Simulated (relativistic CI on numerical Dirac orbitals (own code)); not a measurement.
Energy levels of Er LIII

Method of calculation: Dirac-Coulomb-Breit CI, orbitals from a KLI potential per configuration, model QED (radiative potential, 1s self-energy scaled to tabulated hydrogen-like ionisation energies), unscaled Slater integrals (own radial code, finite nucleus).

CI space (outside the closed core [Ne]): 3s²3p⁴, 3s3p⁵, 3s²3p³3d, 3p⁶, 3s3p⁴3d, 3p⁵3d, 3s3p³3d², 3s²3p²3d4p, 3p⁵4s, 3s3p³3d4s, 3s²3p³4s, 3p⁵4p, 3s²3p³4p, 3s²3p³4d, 3p⁴3d4p, 3s3p⁴4s, 3s²3p³4f, 3s3p⁴4p, 3s3p⁴4d, 3s3p⁴4f, 3s²3p³5s, 3s²3p³5p, 3s²3p²4s4p, 3s²3p³5d, 3s²3p³5f, 3s²3p³5g, 3s3p³4s², 3s3p⁴5s, 3s²3p²3d², 3s²3p3d³, 3s3p²3d³, 3s²3p3d²4s, 3s²3p3d²4p, 3s²3p3d²4d, 3p⁴3d², 3p³3d³, 3p³3d²4s, 3p³3d²4p, 3p³3d²4d, 3s²3p²3d4s, 3s3p²3d²4s, 3s²3p3d4s², 3s²3p3d4s4p, 3s²3p3d4s4d, 3p⁴3d4s, 3p³3d4s², 3p³3d4s4p, 3p³3d4s4d, 3s²3p²4s², 3s3p²3d4s², 3s²3p4s²4p, 3s²3p4s²4d, 3s²3p²4p², 3s²3p3d4p², 3s3p²3d4p², 3s²3p4s4p², 3s²3p4p³, 3s²3p4p²4d, 3s3p³4s4p, 3s3p²3d4s4p, 3s3p²4s²4p, 3s3p²4s4p², 3s3p²4s4p4d. Double excitations out of closed p, d and f shells are left out; levels of such configurations are missing from the list, as are those of other unlisted configurations, and high levels can miss mixing partners. These lack a partner that the ground configuration has and come out too high: 3s²3p³4f, 3s3p⁴4p, 3s3p⁴4d, 3s3p⁴4f, 3s²3p³5s.

The lowest level is 3s²3p⁴ ³P2, with 69 % of that term; Hund's rules for 3s²3p⁴ give ³P with J = 2, in agreement.

```tsv
No.	Configuration	Term	J	E (eV)	%	jj configuration (%)
1	3s²3p⁴	³P	2	0.000	69	3p3/2^2 (99)
2	3s²3p⁴	¹S	0	17.916	63	3p3/2^2 (99)
3	3p³(2P°)3d	³D°	2	210.624	31	3p3/2 3d3/2 (98)
4	3p³(2P°)3d	³D°	1	217.897	31	3p3/2 3d3/2 (98)
5	3p³(2P°)3d	³P°	0	218.396	60	3p3/2 3d3/2 (99)
6	3p³(2P°)3d	³F°	3	218.670	28	3p3/2 3d3/2 (96)
7	3s²3p⁴	³P	1	230.566	99	3p1/2 3p3/2^3 (99)
8	3s²3p⁴	¹D	2	239.477	68	3p1/2 3p3/2^3 (99)
9	3p³(2P°)3d	³F°	4	268.334	49	3p3/2 3d5/2 (99)
10	3p³(2D°)3d	³D°	2	272.979	33	3p3/2 3d5/2 (95)
11	3p³(2P°)3d	³D°	3	291.586	39	3p3/2 3d5/2 (94)
12	3p³(4S°)3d	³D°	1	301.539	36	3p3/2 3d5/2 (97)
13	3s3p⁵	³P°	2	392.569	83	3s 3p3/2^3 (83)
14	3s3p⁵	¹P°	1	411.805	36	3s 3p3/2^3 (63)
15	3p²(1S)3d²(3F)	³F	2	430.335	39	3p1/2^2 3d3/2^2 (98)
16	3p³(2D°)3d	³F°	2	432.652	45	3p1/2 3p3/2^2 3d3/2 (98)
17	3p³(4S°)3d	⁵D°	0	433.752	52	3p1/2 3p3/2^2 3d3/2 (97)
18	3p³(2D°)3d	³D°	1	434.660	47	3p1/2 3p3/2^2 3d3/2 (89)
19	3p³(2D°)3d	³G°	3	439.988	32	3p1/2 3p3/2^2 3d3/2 (96)
20	3p³(2D°)3d	³G°	4	448.117	50	3p1/2 3p3/2^2 3d3/2 (99)
21	3p²(1S)3d²(3P)	³P	0	452.218	57	3p1/2^2 3d3/2^2 (96)
22	3p³(2P°)3d	³F°	2	459.554	63	3p1/2 3p3/2^2 3d3/2 (95)
23	3p³(2D°)3d	³D°	3	473.022	45	3p1/2 3p3/2^2 3d3/2 (92)
24	3s²3p⁴	³P	0	476.753	62	3p3/2^4 (98)
25	3p³(2D°)3d	³P°	2	478.877	31	3p1/2 3p3/2^2 3d3/2 (87)
26	3p³(2D°)3d	³S°	1	483.131	40	3p1/2 3p3/2^2 3d3/2 (82)
27	3p³(4S°)3d	³D°	3	486.689	51	3p1/2 3p3/2^2 3d5/2 (96)
28	3p³(4S°)3d	⁵D°	4	487.075	52	3p1/2 3p3/2^2 3d5/2 (99)
29	3p²(1S)3d²(3F)	³F	3	491.204	31	3p1/2^2 3d3/2 3d5/2 (96)
30	3p³(2P°)3d	³D°	1	495.308	38	3p1/2 3p3/2^2 3d3/2 (80)
```

Energies count from the lowest computed level; ° marks odd parity. Percentages are summed over parent terms; the parents shown are those of the largest component, closed shells are left out there. Filled j subshells are mostly left out of the jj labels.

The mean weight of the leading LS term, summed over parents, in these 30 levels is 49 %, and that of the leading jj configuration (from the same eigenvectors) 94 %, so jj coupling describes them better and the LS labels are nominal.

At this charge energies of transitions that change n are usually good to better than 1 %, and those within a shell (Δn = 0) to a few per cent.

LS names give the leading component of a level, which can be under half, so a name can repeat, a term be missing and a line seem to break the LS rules.

The run behind this took 16 s on one thread of Arm Neoverse V2. The host was shared, so the time is rough.
